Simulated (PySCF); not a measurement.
The group X on BH2-X is varied. Gas-phase values, no solvent. One relaxed conformer stands for each flexible species; it need not be the lowest. Strings in code marks are SMILES.

The dipole moment from two functionals at the same geometries (M06-2X/def2-TZVP), both in PySCF: PBE-D3(BJ)/def2-TZVP and M06-2X/def2-TZVP. 

```csv
species,PBE-D3(BJ)/def2-TZVP (D),M06-2X/def2-TZVP (D)
X = methylsulfinyl (`BS(C)=O`),3.41,3.75
X = dimethylamino,2.13,1.89
X = methyl,0.76,0.60
X = methoxy,1.71,1.63
X = germyl (`[BH2][GeH3]`),0.41,0.54
X = hydroxy (`BO`),1.61,1.58
```

Over these rows, drawn at random from the members with no instability flagged (it was tested for open shells, ions and some series alone), PBE minus M06-2X: mean +0.01 D, from -0.34 D to +0.24 D.
